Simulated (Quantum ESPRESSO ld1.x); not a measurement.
Results of a calculation; reference values are marked as such.
All-electron atom: At24+ in [Kr] 4d10 4f14 5s1 (the NIST ground configuration). Level of theory: Dirac Kohn-Sham, PBE, spin-unpolarised, spherical densities, point nucleus (ld1.x of Quantum ESPRESSO 7.5).

Normalised radial functions P(r) = r R(r) (large component), r in bohr:

```
   r/bohr * 5p1/2 (the largest magnitude, 1.22, reaches the edge; | marks zero)
 0.001781                             |*
   0.0027                             |*
 0.004092                             | *
 0.006203                             |  *
 0.009404                             |   *
  0.01425                             |      *
  0.02161                             |        *
  0.03276                             |        *
  0.04966                             |   *
  0.07527                       *     |
   0.1132                *            |
   0.1716                            *|
   0.2601                             |                 *
   0.3943                             |    *
   0.5977  *                          |
   0.9061    *                        |
    1.373                        *    |
    2.082                             *
    3.156                             *
```

5p1/2 (empty): eigenvalue -666.93 eV, 3 radial nodes at r = 0.0596, 0.176, 0.422 bohr, <r> = 0.735 bohr, 90 % of the charge inside 1.03 bohr.

Cost: the calculation behind this took 0.83 s on one thread (processor not recorded).
